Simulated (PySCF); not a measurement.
**Vertical excitation energies**

C6H7NO3.
Atom-mapped SMILES: `[CH3:1][C:2](=[O:3])[O:4][C@@:5]1([C:6]#[N:7])[O:8][C@H:9]1[CH3:10]` (hydrogens: H11, H12, H13 on C1; H14 on C9; H15, H16, H17 on C10)

Cartesian coordinates in Å at the PBE0-D3(BJ)/def2-SVP level; atoms count from 1:
```
atom  x, y, z in Å
C1     2.400    1.412   -0.610
C2     1.368    0.488   -0.051
O3     1.488   -0.683    0.165
O4     0.214    1.165    0.215
C5    -0.808    0.428    0.804
C6    -0.601    0.212    2.232
N7    -0.441    0.029    3.362
O8    -2.075    0.807    0.415
C9    -1.635   -0.489    0.008
C10   -1.397   -0.710   -1.451
H11    3.248    0.829   -0.986
H12    2.742    2.088    0.188
H13    1.970    2.036   -1.405
H14   -2.118   -1.309    0.556
H15   -0.809   -1.627   -1.598
H16   -0.861    0.138   -1.897
H17   -2.359   -0.822   -1.972
```

Computed, not measured: TDDFT PBE0/def2-SVPD, vertical, gas phase, core orbitals frozen in the response (PySCF 2.14.0, density-fitted response routines).

```csv
state,λ (nm),E (eV),f,"main configurations (H = HOMO, L = LUMO)"
S1,211.8,5.85,0.0009,H→L (90%)
S2,173.9,7.13,0.0010,"H-1→L (44%), H-1→L+2 (16%), H-1→L+1 (14%)"
S3,169.0,7.34,0.015,"H→L+1 (44%), H-1→L (21%), H-2→L+1 (20%)"
S4,166.5,7.45,0.0080,"H→L+1 (31%), H-1→L (24%), H-2→L (13%)"
S5,165.4,7.50,0.030,"H-2→L (40%), H-1→L+1 (23%)"
S6,163.7,7.58,0.0023,"H-2→L+1 (32%), H→L+2 (14%), H→L+1 (13%)"
S7,161.9,7.66,0.037,"H→L+2 (31%), H-2→L (17%), H-2→L+1 (14%)"
S8,159.3,7.79,0.024,"H→L+2 (44%), H-2→L (20%), H-1→L+2 (14%)"
S9,157.0,7.90,0.0034,"H-3→L+1 (38%), H-4→L+1 (22%), H-2→L+1 (12%)"
S10,153.2,8.09,0.035,"H-3→L (38%), H-2→L+2 (20%), H-1→L+2 (11%)"
```

Triplets, Tamm–Dancoff:

| state | E (eV) | λ (nm) | main configurations (H = HOMO, L = LUMO) |
| --- | --- | --- | --- |
| T1 | 5.29 | 234.6 | H→L (87%) |
| T2 | 5.93 | 209.2 | H-1→L+1 (29%), H-4→L+1 (13%), H-2→L+1 (11%) |
| T3 | 6.22 | 199.4 | H-3→L (49%), H-1→L (17%), H-6→L (13%) |
| T4 | 6.49 | 190.9 | H-1→L+1 (17%), H-4→L+2 (16%), H-3→L+1 (11%) |

The lowest singlet comes at 212 nm (565 kJ/mol) in the ultraviolet; it is very weak; its leading configuration is HOMO→LUMO (90%). The strongest level in the table is S7 at 7.66 eV (162 nm, f = 0.037). S1 has the pattern of n→π* at C=O. The listed states span 2.24 eV, and the widest gap between neighbours is 1.28 eV (S1 to S2). Of the 10 states listed, 5 reach f = 0.01 and none stays under 0.0005. Weighted by f, the mean energy of these states is 7.69 eV. No computed singlet lies in the visible range (380 to 750 nm); the lowest, at 212 nm, stands 2.59 eV above its violet end (3.26 eV). All these states lie below the vertical ionisation energy of 10.74 eV (ΔSCF). Only the lowest 10 singlets were computed, as vertical energies without vibronic structure.

On one thread of an Arm Neoverse N1, no GPU, on a shared host, this took 13 min.

One conformer stands for the species.
